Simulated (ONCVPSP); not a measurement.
## Transferability test, ONCV potential for Si

silicon, optimised norm-conserving Vanderbilt (ONCV), made with ONCVPSP 4.0.1 (PBE, scalar-relativistic). Core [Ne], reference 3s2 3p2. Waves: 3s: rc 1.60 bohr, ncon 3, nbas 7, qcut 4.5 1/bohr, 1 projector; 3p: rc 1.75 bohr, ncon 3, nbas 6, qcut 5.6 1/bohr, 2 projectors, debl 2.5 Ha; d scattering state at 0.37 Ha: rc 1.50 bohr, ncon 4, nbas 8, qcut 6.7 1/bohr, 2 projectors, debl 2.1 Ha. Local part: polynomial inside 0.95 bohr (lpopt 5, dvloc0 1 Ha). Core correction: none.

Energies are relative to the spin-unpolarised reference configuration 3s2 3p2; without spin polarisation the order of configurations can differ from experiment.

```tsv
valence configuration	charge	ΔE all-electron (eV)	error AE − PS (meV)
3s2 3p1	+1	7.740	+0.8
3s2 3p0	+2	23.733	+29
3s1 3p0	+3	57.704	+232
3s1 3p2	+1	15.171	+8.2
```

Levels in the configuration 3s1 3p0:

| level | all-electron (eV) | pseudo (eV) |
| --- | --- | --- |
| 3s | -39.488 | -39.097 |

Note: no bound ghost flagged; GHOST(+) flagged for s at 8.7 eV.

Timing: the ONCVPSP run behind this took 1.9 s of wall time on one thread (processor not recorded).
